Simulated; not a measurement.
The numbers below are computed, except where a source is named.
Species: Rg. Configuration: [Rn] 5f14 6d10 7s1 (a chosen configuration; the ground configuration is not known).

Code: a radial shooting solver on a logarithmic mesh with Libxc functionals. Model: scalar-relativistic Kohn-Sham, PBE, spin-unpolarised, spherical densities, point nucleus.

Energy parts (Ry):
total: -91848.0859
kinetic: 122821.9406
electron-nucleus: -246086.3740
Hartree: 32762.3187
exchange-correlation: -1345.9712

Orbitals (lengths in bohr, moments of r in powers of bohr):
\begin{tabular}{lrrrr}
orbital & occ. & eigenvalue (Ry) & <r^4> & <r> \\ \hline
1s & 2 & -13887.63 & 6.430e-08 & 0.009892 \\
2s & 2 & -2815.099 & 7.886e-06 & 0.04162 \\
2p & 6 & -2111.210 & 9.648e-06 & 0.04206 \\
3s & 2 & -751.5303 & 0.0002819 & 0.1088 \\
3p & 6 & -563.9463 & 0.0004214 & 0.1187 \\
3d & 10 & -451.3641 & 0.0003396 & 0.1095 \\
4s & 2 & -213.0341 & 0.005285 & 0.2322 \\
4p & 6 & -152.5066 & 0.008661 & 0.2612 \\
4d & 10 & -109.6591 & 0.01055 & 0.2698 \\
4f & 14 & -69.56863 & 0.009664 & 0.2564 \\
5s & 2 & -54.34421 & 0.07724 & 0.4595 \\
5p & 6 & -34.33710 & 0.1430 & 0.5332 \\
5d & 10 & -18.82777 & 0.2480 & 0.6028 \\
5f & 14 & -4.63061 & 0.6570 & 0.7302 \\
6s & 2 & -9.36304 & 1.399 & 0.9462 \\
6p & 6 & -4.11911 & 3.817 & 1.199 \\
6d & 10 & -0.46562 & 33.11 & 1.862 \\
7s & 1 & -0.62345 & 89.77 & 2.555 \\
\end{tabular}

The highest occupied level is 6d at -6.335 eV. The density falls to 0.001 e/bohr^3 at r = 4.35 bohr. Summed over all electrons, <r^2> = 78.24 bohr^2, which gives a Langevin (diamagnetic) susceptibility term of -62 x 10^-6 cm^3/mol.

Time and hardware: the calculation behind this needed 0.25 s (wall time) on one thread (processor not recorded).
